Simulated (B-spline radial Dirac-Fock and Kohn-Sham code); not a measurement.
Radiative decay of the 2p3/2 hole in Md³⁺

System: mendelevium as Md³⁺ in the configuration [Rn] 5f10 7s2 (an excited configuration).

The computed values come from an atomic code on a B-spline grid: a relativistic independent-particle model: LDA orbitals of the hole state, radiative multipoles to third order, Auger rates from the Coulomb interaction with a continuum orbital, Dirac-Fock energies.

| line | multipole | energy (eV) | width (meV) | share (%) |
| --- | --- | --- | --- | --- |
| Lℓ (L3-M1) | E1 | 13907.8 | 285 | 5.16 |
| L3-M2 | E2 | 14345.5 | 3.83 | 0.0692 |
| L3-M3 | E2 | 15791.8 | 3.55 | 0.0642 |
| Lα2 (L3-M4) | E1 | 16462.9 | 414 | 7.49 |
| Lα1 (L3-M5) | E1 | 16735.6 | 3630 | 65.6 |
| Lβ6 (L3-N1) | E1 | 19324.5 | 74.2 | 1.34 |
| Lβ15 (L3-N4) | E1 | 20244.9 | 86.1 | 1.56 |
| Lβ2 (L3-N5) | E1 | 20315.1 | 800 | 14.5 |
| L3-N6 | E2 | 20736.7 | 1.57 | 0.0284 |
| L3-N7 | E2 | 20755.7 | 8.57 | 0.155 |
| Lβ7 (L3-O1) | E1 | 20880.1 | 20.6 | 0.372 |
| L3-O4 | E1 | 21197.7 | 18.8 | 0.340 |
| Lβ5 (L3-O5) | E1 | 21213.1 | 175 | 3.16 |
| L3-P1 | E1 | 21297.5 | 4.52 | 0.0818 |

The listed lines hold 99.9 % of the radiative rate. The radiative width is 5.53 eV in the length form and 5.61 eV in the velocity form; the two differ because the transition energies are not eigenvalue differences of the potential that gave the orbitals.
